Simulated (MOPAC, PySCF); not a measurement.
(CH3Sn)4S6, neutral singlet in the gas phase. In the def2 sets core potentials replace the inner electrons of Sn.

Z-matrix (Å, degrees):
```
Sn
C 1 2.1590
H 2 1.1062 1 108.54
H 2 1.1063 3 110.38 1 -118.85
H 2 1.1063 3 110.37 4 -122.27
S 1 2.4494 2 106.68 3 41.62
S 1 2.4495 2 106.69 3 161.58
S 1 2.4495 2 106.71 3 -78.36
Sn 6 2.4496 1 104.03 2 179.94
C 9 2.1612 6 106.78 1 -179.97
H 10 1.1057 9 108.54 6 -120.92
H 10 1.1057 11 110.42 9 118.82
H 10 1.1057 11 110.42 12 122.40
Sn 7 2.4497 1 103.97 2 179.98
C 14 2.1606 7 106.76 1 -179.95
H 15 1.1063 14 108.49 7 101.74
H 15 1.1063 16 110.41 14 -118.78
H 15 1.1063 16 110.41 17 -122.37
S 14 2.4496 15 106.78 16 -18.26
Sn 19 2.4497 14 104.08 15 -179.94
C 20 2.1606 19 106.77 14 179.92
H 21 1.1063 20 108.53 19 18.76
H 21 1.1063 22 110.41 20 -118.84
H 21 1.1063 22 110.41 23 -122.37
S 20 2.4497 21 106.76 22 138.78
S 9 2.4497 10 106.82 11 119.03
```
Charge 0, multiplicity 1.

All levels are single points at this geometry (PBE-D3(BJ)/def2-SVP); Pople sets use spherical d functions. Orbital energies aren't observables, and empty levels follow the basis.

PM6 in MOPAC gives HOMO (eV) = -9.81.

Question: Estimate the HOMO (eV) from each of these levels: PBE-D3(BJ)/def2-SVP in PySCF; PBE0-D3(BJ)/def2-SVP in PySCF; B3LYP/6-31G* (LANL2DZ on Sn) in PySCF; PBE/6-31G* (LANL2DZ on Sn) in PySCF; HF/6-31G* (LANL2DZ on Sn) in PySCF; AM1 in MOPAC; PM3 in MOPAC; PM7 in MOPAC.

Answer: 
| level | HOMO (eV) |
|---|---|
| PBE-D3(BJ)/def2-SVP in PySCF | -5.83 |
| PBE0-D3(BJ)/def2-SVP in PySCF | -7.11 |
| B3LYP/6-31G* (LANL2DZ on Sn) in PySCF | -7.08 |
| PBE/6-31G* (LANL2DZ on Sn) in PySCF | -6.13 |
| HF/6-31G* (LANL2DZ on Sn) in PySCF | -10.28 |
| AM1 in MOPAC | -9.86 |
| PM3 in MOPAC | -10.17 |
| PM7 in MOPAC | -9.38 |
